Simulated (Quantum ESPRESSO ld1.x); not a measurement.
Values are calculated unless marked as measured or tabulated.
Input (ld1.x (Quantum ESPRESSO 7.5)):

```
 &input
    atom='Np',
    iswitch=1,
    rel=0,
    lsd=1,
    dft='PZ',
    config='[Rn] 5f4',
    verbosity='high',
    prefix='ld1',
    max_out_wfc=37,
    file_charge='ld1.rho',
 /
```

It prints (banner and zero overlaps left out):

```
     Program LD1 v.7.5 starts

     --------------------------- All-electron run ----------------------------

     atomic number is 93.00
     dft =PZ   lsd =1 sic =0 latt =0  beta=0.20 tr2=1.0E-14
     Exchange-correlation= PZ
                           (   1   1   0   0   0   0   0)
     mesh =2019 r(mesh) = 100.62498 a.u. xmin = -7.00 dx = 0.00800
     1 Ry =  13.60569312 eV

     n l     nl                  e(Ry)          e(Ha)          e(eV)
     1 0     1S 1( 1.00)   -7548.285700941   -3774.142850470-102699.6588517
     2 0     2S 1( 1.00)   -1313.407188301    -656.703594151 -17869.8151496
     2 1     2P 1( 3.00)   -1271.526342814    -635.763171407 -17299.9972181
     3 0     3S 1( 1.00)    -333.310121740    -166.655060870  -4534.9152312
     3 1     3P 1( 3.00)    -312.713793750    -156.356896875  -4254.6879131
     4 0     4S 1( 1.00)     -85.654483196     -42.827241598  -1165.3886130
     4 1     4P 1( 3.00)     -76.118262269     -38.059131135  -1035.6417175
     3 2     3D 1( 5.00)    -274.111221918    -137.055610959  -3729.4731670
     5 0     5S 1( 1.00)     -20.063147503     -10.031573752   -272.9730280
     5 1     5P 1( 3.00)     -16.350150283      -8.175075141   -222.4551273
     4 2     4D 1( 5.00)     -58.297517901     -29.148758950   -793.1781384
     6 0     6S 1( 1.00)      -4.395587025      -2.197793512    -59.8050082
     5 2     5D 1( 5.00)      -9.849882940      -4.924941470   -134.0144846
     4 3     4F 1( 7.00)     -33.572438829     -16.786219414   -456.7763001
     6 1     6P 1( 3.00)      -3.327274834      -1.663637417    -45.2698803
     5 3     5F 1( 4.00)      -2.532475099      -1.266237549    -34.4560790
     1 0     1S 2( 1.00)   -7548.285774471   -3774.142887236-102699.6598521
     2 0     2S 2( 1.00)   -1313.403110268    -656.701555134 -17869.7596651
     2 1     2P 2( 3.00)   -1271.523968953    -635.761984477 -17299.9649201
     3 0     3S 2( 1.00)    -333.270691849    -166.635345924  -4534.3787602
     3 1     3P 2( 3.00)    -312.677139576    -156.338569788  -4254.1892076
     4 0     4S 2( 1.00)     -85.632704048     -42.816352024  -1165.0922926
     4 1     4P 2( 3.00)     -76.095571598     -38.047785799  -1035.3329952
     3 2     3D 2( 5.00)    -274.083202136    -137.041601068  -3729.0919384
     5 0     5S 2( 1.00)     -19.919043005      -9.959521502   -271.0123864
     5 1     5P 2( 3.00)     -16.198900140      -8.099450070   -220.3972642
     4 2     4D 2( 5.00)     -58.272121227     -29.136060614   -792.8325990
     6 0     6S 2( 1.00)      -4.277646786      -2.138823393    -58.2003495
     5 2     5D 2( 5.00)      -9.685228375      -4.842614188   -131.7742451
     4 3     4F 2( 7.00)     -33.537329725     -16.768664863   -456.2986164
     6 1     6P 2( 3.00)      -3.230855275      -1.615427638    -43.9580254
     5 3     5F 2( 0.00)      -2.371373179      -1.185686590    -32.2641758

     final scf error:  6.5E-15 reached in  29 iterations

     Etot =  -52648.343783 Ry,  -26324.171892 Ha, -716317.208952 eV
     Total magnetization:    4.00 Bohr mag.

     Ekin =   52634.025866 Ry,   26317.012933 Ha,  716122.403765 eV
     Encl = -124759.217296 Ry,  -62379.608648 Ha,-1697435.624797 eV
     Eh   =   20341.054138 Ry,   10170.527069 Ha,  276754.140394 eV
     Exc  =    -864.206491 Ry,    -432.103246 Ha,  -11758.128314 eV
```

Run on one thread of a shared host, so times are rough (Intel(R) Xeon(R) Processor @ 2.60GHz): 0.72 s of CPU time, 0.75 s wall, 29 iterations on 2019 mesh points.
